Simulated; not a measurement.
The gradient vanishes at this geometry of AlBr2.

```xyz
3

Al     1.1286     0.4521     0.4359
Br    -0.6788     0.9211    -1.1100
Br    -0.4497    -1.3732     0.6740
```
Charge 0, spin multiplicity 4.

Task: Is this stationary point a minimum or a saddle point for PBE0/def2-TZVP, unrestricted? Give the evidence from the Hessian.

Result: Minimum. Modes (cm⁻¹): 139, 245, 344. At this level the state lies 98.4 kcal/mol above the end found at multiplicity 2. At this point <S²> = 3.76.
